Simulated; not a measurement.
Charge is removed step by step from the 7p up level of Lr, starting from [Rn] 5f14 7s2 7p(up 1, down 0). Calculated with a radial shooting solver on a logarithmic mesh with Libxc functionals: scalar-relativistic Kohn-Sham, r2SCAN, spin-polarised, spherical densities, finite nucleus; meta-GGA in the generalised Kohn-Sham scheme; Fermi nuclear charge, rms radius 5.95 fm (estimated from 0.836 A^(1/3) + 0.57 fm).

| removed (e) | E - E(0) (eV) | eigenvalue (eV) | E minus straight line (eV) |
|---|---|---|---|
| 0 | 0.000 | -2.209 | 0.000 |
| 0.25 | 0.664 | -3.111 | -0.336 |
| 0.5 | 1.556 | -4.027 | -0.445 |
| 0.75 | 2.675 | -4.924 | -0.327 |
| 1 | 4.003 | -5.618 | 0.000 |

Removing the whole electron costs 4.003 eV by Delta-SCF, against 2.209 eV from minus the eigenvalue at the starting occupation. Slater's transition state (half an electron removed) gives 4.027 eV. Integrating minus the eigenvalue over the occupation (Janak's theorem) gives 4.002 eV. In this scalar-relativistic scheme the density is built from large components alone, so the theorem holds only approximately. The mean slope of the eigenvalue, de/dn, is 3.41 eV per electron. Ionisation energy of Lr in the NIST Atomic Spectra Database: 4.96 eV (measured).

Beside tabulated values, note that scalar-relativistic runs lack spin-orbit coupling.

Cost: 5 timed runs behind this took 0.37 to 0.39 s of wall time each (median 0.37 s), on one thread (processor not recorded).
